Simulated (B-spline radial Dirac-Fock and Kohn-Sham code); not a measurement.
# Subshell cross sections of At⁷⁺, photon energy 1360 eV

System: the At⁷⁺ ion, [Xe] 4f14 5d10.

These are calculated numbers from a radial atomic solver; the model is independent-particle photoionisation in a Dirac-Hartree-Slater potential with a Latter tail, all multipoles, thresholds from Dirac-Fock ΔSCF. The asymmetry parameter β is from the dipole term alone. Kinetic energies are from the vacuum level.

The last column is dσ/dΩ = σ/(4π) · [1 − (β/2) P₂(cos θ)] at θ = 0° from the beam of unpolarised light.

```tsv
subshell	electrons	binding (eV)	kinetic (eV)	σ (kb)	β	dσ/dΩ (kb/sr)
N1 (4s)	2	1142.7	217.3	31.2	1.69	0.388
N2 (4p1/2)	2	1002.7	357.3	30.2	0.92	1.30
N3 (4p3/2)	4	855.4	504.6	108	1.05	4.10
N4 (4d3/2)	4	628.5	731.5	152	0.82	7.13
N5 (4d5/2)	6	601.1	758.9	228	1.03	8.77
N6 (4f5/2)	6	302.9	1057.1	225	0.97	9.17
N7 (4f7/2)	8	296.6	1063.4	287	0.98	11.6
O1 (5s)	2	294.0	1066.0	9.62	1.79	0.0822
O2 (5p1/2)	2	242.2	1117.8	8.98	1.49	0.183
O3 (5p3/2)	4	212.2	1147.8	25.4	1.42	0.588
O4 (5d3/2)	4	134.3	1225.7	24.9	1.15	0.844
O5 (5d5/2)	6	130.2	1229.8	36.3	1.29	1.02
```

Branching ratios of the spin-orbit partners (statistical value in brackets): 4p 3.57 (2.00), 4d 1.50 (1.50), 4f 1.28 (1.33), 5p 2.83 (2.00), 5d 1.46 (1.50).

Run: 3.9 s of CPU time on 1 thread of Neoverse-V1 (shared host), peak memory 0.38 GiB.
